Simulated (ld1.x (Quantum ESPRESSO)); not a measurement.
## Logarithmic derivatives: americium (Am), PAW

| Property | Result |
| --- | --- |
| Element | Am |
| Generator | ld1.x (Quantum ESPRESSO) 7.5 |
| Type | PAW |
| Functional | Wu–Cohen |
| Relativity | scalar-relativistic |
| Frozen core | [Xe] 4f14 5d10 |
| Valence charge | 17 |
| Reference configuration | 5f7 6s2 6p6 6d0 7s2 7p0 |
| Partial waves | 6s (bound): rcut 2.15, rcutus 2.90 bohr; 7s (bound): rcut 2.15, rcutus 2.90 bohr; 6p (bound): rcut 2.30, rcutus 2.95 bohr; 7p (bound, empty): rcut 2.30, rcutus 2.95 bohr; 6d (bound, empty): rcut 3.50, rcutus 4.15 bohr; 6d channel at 0.35 Ry: rcut 3.50, rcutus 4.15 bohr; 5f (bound): rcut 0.85, rcutus 1.15 bohr; 5f channel at 0.35 Ry: rcut 0.85, rcutus 1.15 bohr |
| Local potential | all-electron potential smoothed inside 1.30 bohr (lloc = -2) |
| Core correction | Bessel-smoothed model core, default radius (core density twice the valence density) |
| Augmentation charge | PSQ, inside the norm-conserving radii |

The phase is arctan(r·u′/u) with u = r·R(r), unwrapped; energies in Ry, scanned from -6 to 5 Ry. A pole is an energy at which the radial function vanishes at the test radius. The pseudo phase is shifted by a multiple of π to meet the all-electron one at the reference energy, and phase errors are pseudo minus all-electron; the curves can meet again beyond the range given. Levels narrower than the energy grid can be missing from the lists of poles.

```csv
channel,radius (bohr),reference energy (Ry),"poles, all-electron","poles, pseudo",unbroken range about the reference energy with phases within 0.05 rad,phase error 1 Ry above the reference energy (rad)
s,4.49,-0.29,"0.17, 3.07","0.18, 3.72",below 0.9,+0.023
p,4.49,-0.06,"-1.67, 0.94, 4.18","-1.67, 0.82, 2.51",-2.1 to 1.0,-0.046
d,4.49,-0.09,"0.12, 2.26","0.12, 0.72",below 0.6,-2.406
f,4.49,-0.19,"-0.17, 1.63, 4.32","-0.17, 1.63, 4.32",the whole range,-0.000
```

The ghost test of this file was not conclusive. Its overlap operator is not positive definite in a basis up to 400 Ry (lowest eigenvalue s -0.01, p -0.27, d -0.22), so the file is unfit for use: the generalised eigenproblem breaks down once the basis is large enough, and its test numbers describe a broken file.

Phases in the f channel:

| E (Ry) | all-electron | pseudo |
| --- | --- | --- |
| -6.00 | 1.482 | 1.482 |
| -5.48 | 1.478 | 1.478 |
| -4.96 | 1.474 | 1.474 |
| -4.44 | 1.468 | 1.468 |
| -3.92 | 1.462 | 1.462 |
| -3.40 | 1.455 | 1.455 |
| -2.88 | 1.446 | 1.446 |
| -2.36 | 1.434 | 1.434 |
| -1.84 | 1.418 | 1.418 |
| -1.32 | 1.396 | 1.396 |
| -0.80 | 1.359 | 1.359 |
| -0.28 | 1.250 | 1.250 |
| 0.24 | -2.007 | -2.007 |
| 0.76 | -3.542 | -3.543 |
| 1.28 | -4.581 | -4.581 |
| 1.80 | -4.757 | -4.757 |
| 2.32 | -4.928 | -4.928 |
| 2.84 | -6.481 | -6.498 |
| 3.36 | -7.675 | -7.676 |
| 3.88 | -7.801 | -7.802 |
| 4.40 | -7.862 | -7.863 |
| 4.92 | -7.917 | -7.918 |

The calculation behind this took 1.6 s on one thread (processor not recorded).
